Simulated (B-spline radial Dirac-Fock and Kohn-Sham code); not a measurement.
# Ir⁶⁺: photoemission with 311 eV photons

System: Ir⁶⁺, configuration [Xe] 4f14 5d3.

The computed values come from a radial atomic solver: independent-particle photoionisation in a Dirac-Hartree-Slater potential with a Latter tail, all multipoles, thresholds from Dirac-Fock ΔSCF. The asymmetry parameter β is from the dipole term alone. Kinetic energies are from the vacuum level. Open shells are spread statistically over j, without multiplet splitting.

```
subshell  electrons  binding (eV)  kinetic (eV)  σ (kb)      β
   4f5/2          6         159.0         152.0    2300   0.36
   4f7/2          8         156.0         155.0    3080   0.38
      5s          2         193.3         117.7    52.5   1.69
   5p1/2          2         153.9         157.1    33.5   0.12
   5p3/2          4         139.1         171.9     117   0.37
   5d3/2        1.2         88.06         222.9    15.9  -0.40
   5d5/2        1.8         86.33         224.7    26.8  -0.08
```

Branching ratios of the spin-orbit partners (statistical value in brackets): 4f 1.34 (1.33), 5p 3.48 (2.00), 5d 1.68 (1.50).

Run: 3.6 s of CPU time on 1 thread of Neoverse-V1 (shared host), peak memory 0.37 GiB.
